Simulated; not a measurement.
A set of 12 reactions (group exchange), with CCSD(T)/CBS values in kJ/mol:

```tsv
reaction	ΔE
`C[Se]B1CO1` + `BCl` → `C[Se]BCl` + `B1CO1`	-21.0
`C#CC(O)S` + `F[SiH]([AlH2])S` → `C#C[Si](F)([AlH2])S` + `OCS`	-59.7
`[SeH][SiH]1[NH][AlH]1` + `C[SiH2]F` → `C[SiH](F)[SeH]` + `[NH]1[AlH][SiH2]1`	8.3
`C#[C][Ga]([F])[Cl]` + `C[Si](C)(C)C` → `C[Si](C)(C)[CH2][Ga]([F])[Cl]` + `C#C`	6.6
`[SeH][SiH]1[NH][AlH]1` + `[SiH3]S` → `S[SiH2][SeH]` + `[NH]1[AlH][SiH2]1`	13.7
`C[Se]BF` + `FC[SiH2]I` → `C[SiH](I)CF` + `FB[SeH]`	-59.4
`C=C=C(N)[SiH3]` + `C[SiH](O)F` → `C[SiH](O)[SiH3]` + `C=C=C(N)F`	255.5
`CO/C=C\[SeH]` + `CC[SiH3]` → `CC[SiH2][SeH]` + `C=COC`	-118.7
`C=C=C(N)[SiH3]` + `C=C[SiH2]O` → `C=C([SiH3])[SiH2]O` + `C=C=CN`	1.3
`N[SiH]([SiH3])[SeH]` + `[OH][AlH][SiH3]` → `[OH][AlH][SiH2][SeH]` + `N[SiH2][SiH3]`	7.8
`N[SiH](N)[Ga]([F])[Cl]` + `C#C` → `C#[C][Ga]([F])[Cl]` + `N[SiH2]N`	-1.4
`BC(B)C` + `OC(F)BCl` → `CC(O)(F)BCl` + `BCB`	-31.0
```

Program: an electronic-structure code. Geometries: PBE0-D4/def2-TZVP. ΔE: electronic, gas phase. CCSD(T)/CBS adds triple-zeta CCSD(T) − MP2 to the extrapolated MP2 energy (def2 sets, frozen cores). This one scheme is used for every species. DFT in def2-TZVPP. B3LYP here is the variant with VWN-RPA as its local correlation; programs differ in this. Elements past krypton have def2 core potentials. For Ga, I, Se outer-core shells are correlated without core-valence functions, which leaves a few kJ/mol of doubt a bond. Scalar relativity is left out up to krypton. One conformer a species, not always the lowest. Close contacts that the SMILES don't draw, and that count in the energies: S···Al 2.53 Å in `F[SiH]([AlH2])S`.

(1) Give the mean, mean absolute and largest difference (level minus CCSD(T)/CBS, kJ/mol) for: PBE-D4, PBE0-D4, B3LYP-D4, ωB97M-V, PBE, r2SCAN, MP2/def2-TZVPP, CCSD/def2-TZVPP, CCSD(T)/def2-TZVPP, HF/def2-QZVPP, MP2/def2-QZVPP, SCS-MP2/def2-QZVPP, HF/CBS(def2), MP2/CBS(def2). (An estimate is asked.)

The largest T1 diagnostic in the set is 0.016, for `B1CO1` (customary mark 0.02).

CCSD(T)/CBS is a level of theory with its own doubt, and the functionals carry their triple-zeta basis error, so these figures describe this set and don't rank the functionals.

Answers

(1) The calculation gave: 
```
             level  mean  mean absolute  largest
            PBE-D4   1.6            8.5    -36.7
           PBE0-D4   0.3            5.1    -26.8
          B3LYP-D4   1.6            3.9    -13.8
           ωB97M-V   0.4            2.7      9.9
               PBE   2.2            9.0    -38.0
            r2SCAN   1.1            4.5    -16.0
    MP2/def2-TZVPP   1.6            3.9    -14.0
   CCSD/def2-TZVPP   0.3            3.5    -10.9
CCSD(T)/def2-TZVPP   0.6            3.3     -9.3
     HF/def2-QZVPP   0.1            8.6     27.6
    MP2/def2-QZVPP   1.3            2.8     17.1
SCS-MP2/def2-QZVPP   1.6            4.4    -12.2
      HF/CBS(def2)   0.1            8.6     27.7
     MP2/CBS(def2)   1.0            2.9     18.7
```

Wall times of runs on species here (4 to 19 atoms): PBE-D4/def2-TZVPP single point (43 runs), 0.4 to 11 s each on 2 to 4 threads, plus one NVIDIA H100 GPU for 3 of the runs; B3LYP-D4/def2-TZVPP single point (43 runs), 0.45 to 11 s each on 2 to 4 threads, plus one NVIDIA H100 GPU for 3 of the runs; wB97M-V/def2-TZVPP single point (43 runs), 1.1 to 23 s each on 2 to 4 threads, plus one NVIDIA H100 GPU for 3 of the runs; CCSD(T)/def2-QZVPP single point (4 runs), 6.5 to 20 s each on 2 threads, plus one NVIDIA H100 GPU for 2 of the runs; PBE0-D4/def2-TZVP relaxation (43 runs), 2.4 s to 1.9 min each on 2 to 4 threads, plus one NVIDIA H100 GPU for 4 of the runs; PBE0-D4/def2-TZVP vibrational analysis (33 runs), 3.1 s to 4 min each on 2 to 4 threads, plus one NVIDIA H100 GPU for one of the runs. They ran on various AMD EPYC, Arm Neoverse and Intel Xeon processors (where recorded). Some hosts and some GPUs were shared with other jobs. The program was a development build.
